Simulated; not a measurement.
Values are calculated unless marked as measured or tabulated.
Species: Mt I. Configuration: [Rn] 5f14 6d7 7p2 (a chosen configuration; the ground configuration is not known). Level of theory: Dirac Kohn-Sham, PBEsol, spin-unpolarised, spherical densities, finite nucleus; open shells are shared between the two j in proportion to 2j + 1; Fermi nuclear charge, rms radius 6.02 fm (estimated from 0.836 A^(1/3) + 0.57 fm) (a radial shooting solver on a logarithmic mesh with Libxc functionals).

X-ray form factor f0, the Fourier transform of the density (f0(0) = 109):

| sin(theta)/lambda (1/angstrom) | f0 (electrons) |
|---|---|
| 0.05 | 107.280 |
| 0.1 | 103.276 |
| 0.15 | 98.457 |
| 0.2 | 93.410 |
| 0.25 | 88.377 |
| 0.3 | 83.512 |
| 0.4 | 74.613 |
| 0.5 | 66.981 |
| 0.6 | 60.539 |
| 0.8 | 50.517 |
| 1 | 43.267 |
| 1.25 | 36.692 |
| 1.5 | 31.684 |
| 2 | 23.868 |

Run time: the run behind this took 0.21 s of wall time on one thread (processor not recorded).
